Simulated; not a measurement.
Values are calculated unless marked as measured or tabulated.
Question: Coulomb parameter of the 5d shell of the hafnium ion Hf+ in the model configuration [Xe] 4f14 5d1.5 6s1.5, as a second difference U = [E(n + 0.25) + E(n - 0.25) - 2 E(n)] / (0.25)^2 with all orbitals relaxed. "Bare": the charge of the atom changes with n. "Screened": the 6s shell takes up the change at fixed total charge, which measures U(5d,5d) + U(6s,6s) - 2 U(5d,6s). Code: a radial shooting solver on a logarithmic mesh with Libxc functionals. Model: scalar-relativistic Kohn-Sham, PBE, spin-unpolarised, spherical densities, finite nucleus; Fermi nuclear charge, rms radius 5.347 fm. Estimate both.

Answer: U(bare) = 8.722 eV, U(screened by 6s) = 0.594 eV, against the Slater integral F0(5d,5d) = 11.162 eV with frozen orbitals.

Run times: 5 timed runs behind this took 0.13 s of wall time each, on one thread (processor not recorded).
